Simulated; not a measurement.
Reaction (cleavage of the Si–Si bond): `BC[SiH2][SiH3]` + `N[SiH](Cl)Cl` → `[SiH3]N[SiH](Cl)Cl` + `BC[SiH3]`

Gas-phase electronic energies from the program, PBE0-D4/def2-TZVP geometries. CCSD(T)/CBS is the MP2 limit (def2-TZVPP, def2-QZVPP) plus CCSD(T) − MP2 in def2-TZVPP, frozen cores. Functionals use def2-TZVPP. One conformer a species, not always the lowest.

CCSD(T)/CBS gives -53.6 kJ/mol.

(1) Another level gave -60.9 kJ/mol. Which?
A. PBE-D4/def2-TZVPP
B. r2SCAN0/def2-TZVPP
C. BHLYP/def2-TZVPP
D. HF/def2-TZVPP

Largest T1 diagnostic among the species: 0.012.

Results:

(1) C. BHLYP -60.9, PBE-D4 -32.2, HF/def2-TZVPP -72.1, r2SCAN0 -48.1 kJ/mol.

In def2-TZVPP, CCSD(T) changes the Hartree–Fock value by +17.6 kJ/mol (the triples alone add +2.3 kJ/mol) and MP2 changes it by +10.6 kJ/mol. From r2SCAN to r2SCAN0 (25 % exact exchange), in def2-TZVPP and without D4, ΔE moves by −3.1 kJ/mol.

CCSD(T)/CBS has its own doubt, a few kJ/mol and more with outer-core shells, so smaller differences from it don't rank the levels.

Wall-clock times of runs on species here (7 to 13 atoms): PBE-D4/def2-TZVPP single point (4 runs), 2.3 to 3.2 s each; PBE0-D4/def2-TZVP vibrational analysis (4 runs), 90 s to 2.9 min each. They ran on 2 to 4 threads of various AMD EPYC and Arm Neoverse processors. The hosts were shared, so the times are rough. The program was a development build.
